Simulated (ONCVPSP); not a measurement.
**Po: one change to an ONCV potential, before and after**

```json
{"Element": "polonium", "Generator": "ONCVPSP 4.0.1", "Type": "optimised norm-conserving Vanderbilt (ONCV)", "Functional": "LDA (Perdew-Wang 92)", "Relativity": "fully relativistic", "Frozen core": "[Xe] 4f14", "Valence charge": "16", "Reference configuration": "5d10 6s2 6p4", "Partial waves": "6s: rc 1.95 bohr, ncon 4, nbas 9, qcut 2.7 1/bohr, 1 projector; 6p: rc 2.45 bohr, ncon 4, nbas 8, qcut 3.5 1/bohr, 2 projectors, debl 0.3 Ha; 5d: rc 1.70 bohr, ncon 4, nbas 8, qcut 9.1 1/bohr, 2 projectors, debl 3.5 Ha", "Local potential": "polynomial inside 1.30 bohr (lpopt 2, dvloc0 6 Ha)", "Core correction": "Teter function, fcfact 2.5, rcfact 1.3"}
```

Open shells are filled in proportion to 2j + 1.

All-electron outer shells of the reference configuration (LDA (PZ), scalar-relativistic, ld1.x):

```
shell  level (eV)  outermost node (bohr)  outermost maximum (bohr)
   5s     -172.13                   0.43                      0.76
   5p     -106.27                   0.47                      0.83
   5d      -33.33                   0.50                      0.99
   6s      -17.20                   0.96                      1.79
   6p       -5.82                   1.11                      2.30
```

Change: functional PBE.

Cutoffs: the cutoffs (Ha) at which the residual kinetic energy of the hardest occupied pseudo-wave falls to 1 and 0.1 mHa per electron; they do not see the model core or the augmentation charge, which bear on the density cutoff. Errors are all-electron minus pseudo energies relative to the spin-unpolarised reference configuration.

Q: What does the change do?

A: The potential gets neither clearly harder nor softer (54 Ha and 64 Ha → 53 Ha and 64 Ha); of the 4 tests that both files solve, the error grows in 1 and shrinks in 2 by more than 15 % and 0.3 meV (median size 5.9 → 2.9 meV); neither file shows a bound ghost.

| quantity | base | changed |
| --- | --- | --- |
| cutoff, loose | 54 Ha | 53 Ha |
| cutoff, tight | 64 Ha | 64 Ha |
| loose cutoff by channel | s 54 Ha, p 5.7 Ha, d 29 Ha | s 53 Ha, p 5.7 Ha, d 29 Ha |
| bound ghosts | none | none |
| GHOST(+) flags under 300 eV | none | none |
| error for 5d10 6s2 6p3, meV [ΔE 9.61 → 9.39 eV] | +0.3 | -0.1 |
| error for 5d10 6s2 6p2, meV [ΔE 27.10 → 26.58 eV] | +2.4 | +0.5 |
| error for 5d10 6s2 6p1, meV [ΔE 53.21 → 52.33 eV] | +9.4 | +5.3 |
| error for 5d9 6s2 6p5, meV [ΔE 28.89 → 28.95 eV] | -70 | -88 |
| s: phases at 1.97 bohr within 0.05 rad from the reference energy up to (Ha; the scan ends near 5) | 0.4 | 0.4 |
| p3/2: phases at 2.49 bohr within 0.05 rad from the reference energy up to (Ha; the scan ends near 5) | 2.2 | 2.2 |
| p1/2: phases at 2.49 bohr within 0.05 rad from the reference energy up to (Ha; the scan ends near 5) | 2.2 | 2.2 |
| d5/2: phases at 1.72 bohr within 0.05 rad from the reference energy up to (Ha; the scan ends near 5) | to the end of the scan | to the end of the scan |
| d3/2: phases at 1.72 bohr within 0.05 rad from the reference energy up to (Ha; the scan ends near 5) | to the end of the scan | to the end of the scan |
| rms error of d²Exc/dni dnj with the model core, mHa | 4.81 | 4.71 |

The phases are scanned on a grid, which can step over a narrow ghost, so a range of agreement may be shorter than given.

Cost: of two timed runs behind this, the shorter took 6.8 s of wall time and the longer 7 s, on one thread (processor not recorded).
